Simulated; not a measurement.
Coulomb parameter of the 5f shell of the mendelevium ion Md+ in the model configuration [Rn] 5f11 7s1 7p2, as a second difference U = [E(n + 0.5) + E(n - 0.5) - 2 E(n)] / (0.5)^2 with all orbitals relaxed. "Bare": the charge of the atom changes with n. "Screened": the 7p shell takes up the change at fixed total charge, which measures U(5f,5f) + U(7p,7p) - 2 U(5f,7p). All-electron calculation, scalar-relativistic Kohn-Sham, SCAN, spin-unpolarised, spherical densities, finite nucleus; meta-GGA in the generalised Kohn-Sham scheme; Fermi nuclear charge, rms radius 5.89 fm (estimated from 0.836 A^(1/3) + 0.57 fm). Program: a radial shooting solver on a logarithmic mesh with Libxc functionals.

| case | configuration | E - E(n) (eV) |
|---|---|---|
| start | [Rn] 5f11 7s1 7p2 | 0.000 |
| bare +0.5 | [Rn] 5f11.5 7s1 7p2 | -12.624 |
| bare -0.5 | [Rn] 5f10.5 7s1 7p2 | 16.289 |
| screened +0.5 | [Rn] 5f11.5 7s1 7p1.5 | -9.467 |
| screened -0.5 | [Rn] 5f10.5 7s1 7p2.5 | 11.250 |

U(bare) = 14.659 eV, U(screened by 7p) = 7.131 eV, against the Slater integral F0(5f,5f) = 24.622 eV with frozen orbitals.

Timing: 5 timed runs behind this needed 0.19 to 0.2 s of wall time each (median 0.19 s), on one thread (processor not recorded).
